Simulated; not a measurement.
All-electron atom: Po3+ in [Hg] 6p1.

Calculated with a radial shooting solver on a logarithmic mesh with Libxc functionals: scalar-relativistic Kohn-Sham, PBE, spin-unpolarised, spherical densities, point nucleus.

Energy parts (eV):
total: -603842.83
kinetic: 687756.93
electron-nucleus: -1509249.09
Hartree: 228586.56
exchange-correlation: -10937.23

Orbitals (lengths in bohr, moments of r in powers of bohr):
| orbital | occ. | eigenvalue (eV) | <r^4> | <r> |
|---|---|---|---|---|
| 1s | 2 | -93320.12 | 3.128e-07 | 0.01553 |
| 2s | 2 | -16866.36 | 0.00004470 | 0.06536 |
| 2p | 6 | -14386.58 | 0.00003777 | 0.05968 |
| 3s | 2 | -4115.675 | 0.001597 | 0.1687 |
| 3p | 6 | -3409.958 | 0.001805 | 0.1711 |
| 3d | 10 | -2713.463 | 0.001386 | 0.1551 |
| 4s | 2 | -979.6747 | 0.03427 | 0.3700 |
| 4p | 6 | -748.5744 | 0.04632 | 0.3954 |
| 4d | 10 | -488.2024 | 0.06125 | 0.4143 |
| 4f | 14 | -202.3940 | 0.09135 | 0.4289 |
| 5s | 2 | -201.0373 | 0.7657 | 0.8090 |
| 5p | 6 | -135.2799 | 1.331 | 0.9201 |
| 5d | 10 | -62.0921 | 3.870 | 1.163 |
| 6s | 2 | -43.6357 | 24.78 | 1.926 |
| 6p | 1 | -29.9813 | 57.18 | 2.365 |
| 7s | 0 | -16.7485 | 468.3 | 4.082 |
| 5f | 0 | -12.0303 | 267.5 | 3.208 |

The highest occupied level is 6p at -29.981 eV. For comparison, the ionisation energy in NIST's Atomic Spectra Database is 36 eV (theoretical). In exact Kohn-Sham theory the highest level is minus the ionisation energy, but local and semilocal functionals leave it too shallow, through self-interaction and a potential that decays too fast; potentials with the right tail come closer.

Beside tabulated values, note that spin-unpolarised runs miss the spin-polarisation part of the exchange energy of open shells, and scalar-relativistic runs lack spin-orbit coupling.

Time and hardware: the calculation behind this took 0.24 s of wall time on one thread of Arm Neoverse N1. The host was shared with other jobs.
